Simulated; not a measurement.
Cl2Ge, SMILES `[Cl][Ge][Cl]` (charge 0, multiplicity 3).

Cartesian coordinates (Å):
```xyz
3

Cl     1.8785    -0.3685     0.0000
Ge    -0.0010     0.7419     0.0000
Cl    -1.8776    -0.3734     0.0000
```
Charge 0, spin multiplicity 3. This triplet is an excited state; the ground state of GeCl2 is a singlet.

Problem. Give the CASSCF energy and the corrected energy for frozen-core SC-NEVPT2@CASSCF(2e,2o)/cc-pVTZ // B3LYP-D3(BJ)/def2-TZVP.

Solution. 
```yaml
CASSCF energy: -2994.4625 Ha
corrected_energy: -2994.9751 Ha
```
